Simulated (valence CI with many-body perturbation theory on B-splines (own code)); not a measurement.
## Run record, Ac17+

Computed by configuration interaction combined with many-body perturbation theory (CI+MBPT): four valence electrons over a frozen Dirac-Fock core [Xe] 4f14, radial functions for each j: 3 s, 3 p, 2 d, 2 f, with the one-electron correlation potential Σ1 (screened to all orders), the two-electron term Σ2, the three-electron term Σ3, Breit, model QED; selected single and double excitations, second order for the rest, scaled by the run's own slope (own B-spline code, finite nucleus).

Command, and the settings that its task file holds:

```sh
python run_cv.py task.json out
```

```
atom Ac  Z=89  mass_number=227  rms_radius_fm=5.6697
core [Xe] 4f14
valence 5d4
avg = 1
basis = S
breit = 1
cap = 10000
capref = 1200
cscale = 1
de = 0.0
dress = 0
eps = 2e-08
extrap = 1
h = 0.27
hh = 1
l2 = 3
lcore = 6
maxit = 60
n2 = 5
natural = 1
nlev = 21
nno = [0, 0, 0, 0, 0]
nroot = 26
nsp = [3, 3, 2, 2, 0]
pt2 = 1
qed = 1
rpa = 1
s1 = 1
s2 = 1
s3 = 1
screen = 1
tol = 2e-05
whole = 1
```

It took 36 s on 1 thread of Arm Neoverse V2, with other jobs on the host.

Log. The first blocks belong to the next ion, which gives the ionisation energy. Fields: 2J, parity (1 odd), roots, reference size, generating configurations, candidates as configurations/state functions, variational space P, stored matrix elements, Davidson steps; e2 is the range of second-order energies in hartree. The first line gives the box (bohr), its intervals, the orbitals and the steps of their self-consistent field. Window is the range of levels sought, series limit the energy at which the first omitted orbital would enter, core excitation an estimate of the first excitation out of the core, left out the lowest levels not solved, and shifts from estimates the range by which levels moved from their first estimate, all in cm⁻¹.

```
rmax 10.5 intervals 61 orbitals 17 references ['5d4', '5d3 6s', '5d3 5f', '5d3 6p'] scf 5 t 1.5
2J=3 par=0 roots 2 ref 28 generators 4 cand 136/305 P 109/237 nnz 0 it 0
2J=3 par=0 roots 2 ref 28 generators 10 cand 221/449 P 152/332 nnz 0 it 0
   second order: generators 12 cand 225/425 e2 -0.00000 -0.00000
reference levels 556, estimated 32, window 191538 1/cm; series limit 1987598, core excitation 691911
2J=0 par=0 roots 4 ref 17 generators 6 cand 342/679 P 223/388 nnz 0 it 0
2J=0 par=0 roots 4 ref 17 generators 12 cand 440/851 P 318/594 nnz 0 it 0
   second order: generators 21 cand 707/1282 e2 -0.00000 -0.00000
2J=2 par=0 roots 4 ref 36 generators 8 cand 436/2088 P 190/776 nnz 0 it 0
2J=2 par=0 roots 4 ref 36 generators 10 cand 397/1932 P 252/1096 nnz 0 it 0
   second order: generators 19 cand 736/3535 e2 -0.00001 -0.00000
2J=4 par=0 roots 6 ref 51 generators 8 cand 373/2760 P 215/1175 nnz 0 it 0
2J=4 par=0 roots 6 ref 51 generators 11 cand 399/2817 P 293/1703 nnz 0 it 5
   second order: generators 22 cand 729/4996 e2 -0.00001 -0.00000
2J=8 par=0 roots 6 ref 42 generators 8 cand 431/3231 P 196/1063 nnz 0 it 0
2J=8 par=0 roots 6 ref 42 generators 11 cand 402/3083 P 260/1521 nnz 0 it 5
   second order: generators 19 cand 727/5407 e2 -0.00001 -0.00000
2J=6 par=0 roots 5 ref 49 generators 7 cand 435/3382 P 177/1100 nnz 0 it 0
2J=6 par=0 roots 5 ref 49 generators 10 cand 407/3221 P 235/1535 nnz 0 it 4
   second order: generators 17 cand 750/5753 e2 -0.00001 -0.00000
2J=10 par=0 roots 2 ref 25 generators 5 cand 388/2561 P 134/693 nnz 0 it 0
2J=10 par=0 roots 2 ref 25 generators 7 cand 420/2622 P 169/941 nnz 0 it 0
   second order: generators 11 cand 680/4410 e2 -0.00000 -0.00000
2J=12 par=0 roots 2 ref 14 generators 4 cand 358/1870 P 135/503 nnz 0 it 0
2J=12 par=0 roots 2 ref 14 generators 7 cand 377/1897 P 173/708 nnz 0 it 0
   second order: generators 9 cand 470/2516 e2 -0.00000 -0.00000
left out: unestimated 277944, estimated 229877, shifts from estimates -15 to 0
operators 4.5
```

The Davidson iterations converged. The settings are bad on purpose, so the numbers may not be properties of the ion.

No measured spectrum was set against this ion. As an estimate, terms of the open shell hold to 2 to 4 % of their energy, and close levels can change places. Only levels of the ground parity were solved; by the run's estimate the other parity begins above the list, which can be wrong where configurations are misplaced.

```
Valence energy                            : -63.42318 hartree
Ionisation energy                         : 390.83 eV (NIST: 390 ± 3 eV (theoretical))
Reference configurations for the orbitals : 5d4, 5d3 6s, 5d3 5f, 5d3 6p
Radial orbitals                           : 17
Box radius                                : 10.47 bohr
Largest variational space                 : 1703
Lowest levels                             : (5d3/2^4) J=0 0.0, (5d3/2^3 5d5/2) J=1 46746, (5d3/2^3 5d5/2) J=2 67047, (5d3/2^3 5d5/2) J=4 68800, (5d3/2^3 5d5/2) J=3 74000, (5d3/2^2 5d5/2^2) J=0 110120, (5d3/2^2 5d5/2^2) J=2 [a] 114760, (5d3/2^2 5d5/2^2) J=4 [a] 115050, (5d3/2^2 5d5/2^2) J=3 [a] 117570, (5d3/2^2 5d5/2^2) J=5 126160, (5d3/2^2 5d5/2^2) J=1 130470, (5d3/2^2 5d5/2^2) J=6 132370, (5d3/2^2 5d5/2^2) J=3 [b] 138980, (5d3/2^2 5d5/2^2) J=4 [b] 139170 cm⁻¹
```

Levels are named by their leading jj configuration (3d3/2^4 stands for four electrons in 3d with j = 3/2), which in mixed levels can hold well under half, so a name can repeat and another be missing. Letters in brackets count levels of one name in rising energy.
